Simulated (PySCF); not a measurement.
How methods differ on the ionisation energy of Cf⁹⁶⁺

Cf⁹⁶⁺ 1s2 → Cf⁹⁷⁺ 1s1 [1s1/2^1, M_J = 1/2], as a difference of total energies. Calculation: PySCF 2.14, in an uncontracted even-tempered set (14 s from 430 bohr⁻², ratio 2.4; 12 p from 550 bohr⁻², ratio 2.4; 3 d from 1700 bohr⁻², ratio 2.6; 3 f from 2600 bohr⁻², ratio 2.6); the two-component X2C-1e Hamiltonian. Correlated levels: nothing frozen; the 26 highest virtual spinors dropped. "Screened" scales the spin-orbit matrix elements by Boettger's factors to mimic the two-electron term; Breit and QED terms are absent.

| method | ionisation energy (eV) |
| --- | --- |
| GHF (screened spin-orbit) | 151091.6 |
| GMP2 (screened spin-orbit) | 151094.6 |
| GHF (bare spin-orbit) | 151091.6 |
| GMP2 (bare spin-orbit) | 151094.6 |

Question: How much does correlation contribute at GMP2 (bare spin-orbit)?

Answer: 151094.6 − (151091.6) = 3.0 eV, measured against GHF (bare spin-orbit).

For this ion Breit and QED terms and the two-electron picture change, all absent here, outweigh the correlation shift from GHF to GMP2.

For comparison: 150593 ± 5 eV (theoretical estimate listed by NIST; NIST Atomic Spectra Database, ionization energies).
